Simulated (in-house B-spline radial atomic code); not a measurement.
The outermost shell (largest non-relativistic mean radius) with and without relativity; Dirac values are averaged over j. Computed with a radial B-spline atomic code at the basis-set limit: non-relativistic Hartree-Fock and Dirac-Hartree-Fock, averages of the configuration (point nuclei without relativity, finite nuclei with it).

For ions that NIST doesn't list, the configuration is carried over from the isoelectronic series.

```tsv
ion	configuration	outermost shell	radius non-relativistic (bohr)	radius Dirac (bohr)	radius change (%)	level non-relativistic (eV)	level Dirac (eV)	spin-orbit splitting (eV)
Ne5+	[He] 2s2 2p1	2s	0.73824	0.73706	-0.15891	-172.631	-172.88	-
Se5+	[Ar] 3d10 4s1	?	?	?	?	?	?	?
Rh5+	[Kr] 4d4	4d	1.2487	1.2565	0.62739	-79.663	-78.846	0.56127
Ag5+	[Kr] 4d6	4d	1.1491	1.1558	0.58751	-86.900	-85.993	0.77729
Sb5+	[Kr] 4d10	?	?	?	?	?	?	?
La5+	[Kr] 4d10 5s2 5p4	5p	1.6963	1.6737	-1.3298	-75.032	-75.778	3.0938
Ra5+	[Xe] 4f14 5d10 6s2 6p3	6p	1.9627	1.8904	-3.6809	-64.888	-66.927	7.3803
Np5+	[Rn] 5f2	6p	1.718	1.6417	-4.4399	-76.892	-80.313	12.299
Cf5+	[Rn] 5f7	6p	1.596	1.5017	-5.9068	-83.010	-88.706	17.186
Ds5+	[Rn] 5f14 6d5	?	?	?	?	?	?	?
Cn5+	[Rn] 5f14 6d5 7s2	7s	2.4167	1.9974	-17.353	-53.482	-66.077	-
```

Problem. Fill in the row of Se5+.

Solution. outermost shell: 4s; radius non-relativistic (bohr): 1.5887; radius Dirac (bohr): 1.5659; radius change (%): -1.4372; level non-relativistic (eV): -79.700; level Dirac (eV): -80.874.

Problem. Fill in the row of Sb5+.

Solution. outermost shell: 4d; radius non-relativistic (bohr): 0.99462; radius Dirac (bohr): 0.99982; radius change (%): 0.52242; level non-relativistic (eV): -101.299; level Dirac (eV): -100.18; spin-orbit splitting (eV): 1.3705.

Problem. Fill in the row of Ds5+.

Solution. outermost shell: 6d; radius non-relativistic (bohr): 1.57; radius Dirac (bohr): 1.5993; radius change (%): 1.8664; level non-relativistic (eV): -69.902; level Dirac (eV): -67.01; spin-orbit splitting (eV): 3.159.

Timing: 22 timed runs behind this needed 0.03 to 2.1 s of wall time each (median 0.41 s), on one thread (processor not recorded).
